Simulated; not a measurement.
Consider the ligand exchange at the Si–N bond: `[SiH3][NH][AlH][Cl]` + `B/C=C/O` → `B/C=C/O[SiH3]` + `[NH2][AlH][Cl]`.

Computed with an electronic-structure code on PBE0-D4/def2-TZVP structures; ΔE is electronic, products minus reactants. CCSD(T)/CBS is the MP2 limit (def2-TZVPP, def2-QZVPP) plus CCSD(T) − MP2 in def2-TZVPP, frozen cores. This one scheme is used for every species. Double bonds are as drawn, so ΔE can hold a change between cis and trans. Functionals use def2-TZVPP. Each species was taken in one conformer, which may not be the lowest.

| level | ΔE (kJ/mol) |
| --- | --- |
| ωB97M-V | -19.0 |
| SCS-MP2/def2-TZVPP | -23.3 |
| CCSD(T)/def2-TZVPP | -20.4 |
| CCSD/CBS(def2) | -22.6 |

Task: What does CCSD(T)/CBS give? (Best estimate.)

Result: The calculation gave: -21.1 kJ/mol. The listed levels differ from it by 2.1, -2.2, 0.7, -1.5 kJ/mol.

Largest T1 diagnostic among the species: 0.013.

In def2-TZVPP, CCSD(T) changes the Hartree–Fock value by +8.7 kJ/mol (the triples alone add +1.5 kJ/mol) and MP2 changes it by +8.3 kJ/mol.

CCSD(T)/CBS has its own doubt, a few kJ/mol and more with outer-core shells, so smaller differences from it don't rank the levels.

Wall-clock times of runs on species here (6 to 12 atoms): PBE0-D4/def2-TZVPP single point (4 runs), 1.1 to 5.5 s each on 2 to 4 threads; PBE0-D4/def2-TZVP vibrational analysis (2 runs), 23 s to 3.2 min each on 2 threads. They ran on AMD EPYC 7R13 or Arm Neoverse V1 (where recorded). Some hosts were shared with other jobs. The program was a development build.
